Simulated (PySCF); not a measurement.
SMILES C(/N)=C/C(=O)Br, C₃H₄BrNO

Geometry:
| atom | x (Å) | y (Å) | z (Å) |
| --- | --- | --- | --- |
| N1 | -1.107 | -0.585 | 0.197 |
| C2 | -0.476 | 0.594 | 0.132 |
| C3 | 0.850 | 0.780 | -0.148 |
| C4 | 1.680 | -0.353 | -0.405 |
| O5 | 1.375 | -1.518 | -0.410 |
| Br6 | 3.570 | 0.134 | -0.802 |
| H7 | -0.572 | -1.428 | 0.026 |
| H8 | -2.090 | -0.641 | 0.407 |
| H9 | -1.099 | 1.463 | 0.324 |
| H10 | 1.266 | 1.775 | -0.177 |

Computed with UKS CAM-B3LYP/6-31G* four-point reorganisation energy, gas phase in PySCF. Geometry: CAM-B3LYP/6-31G*.

The calculation is non-relativistic, which matters for the atoms heavier than Zn.

What is the inner reorganisation energy for hole transfer, with the ionisation energy?

λ = 0.275 (surface of the oxidised species) + 0.288 (surface of the starting species) = 0.563 eV. The ionisation energy is 8.84 eV vertical and 8.57 eV adiabatic without zero-point energy; at the relaxed geometry of the oxidised species the two energies differ by 8.28 eV. Largest bond changes: C4–Br6 1.991 → 1.889 Å, C2–C3 1.368 → 1.424 Å, C3–C4 1.428 → 1.481 Å, N1–C2 1.338 → 1.301 Å, N1–H7 1.014 → 1.029 Å. ⟨S²⟩ of the relaxed oxidised species 0.771.

Timing: the PySCF run behind this (10 atoms in its input) took 12 s of wall time on one thread of Arm Neoverse V2, with a peak memory of 0.58 GiB. The host was shared with other jobs, which can slow a run.
